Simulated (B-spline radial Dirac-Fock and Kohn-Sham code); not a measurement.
Level of theory: relaxed Dirac-Fock hole states (ΔSCF) with Breit and QED corrections and a finite nucleus; a radial atomic solver. Free atoms and ions in their tabulated ground configurations, energies from the vacuum level.

Q: Order these levels by binding energy, lowest first.
A. Cm⁴⁺ 5s
B. Bh⁵⁺ 4f5/2
C. Hs⁶⁺ 4f5/2
D. Po²⁺ 4p3/2
E. No⁺ 4f5/2
F. Lr⁵⁺ 5s

A: A (442.1 eV), F (593.8 eV), E (656.9 eV), D (748.4 eV), B (891.0 eV), C (947.0 eV).

Values without a named source are computed, but for edge energies of neutral atoms, which are taken from tables.
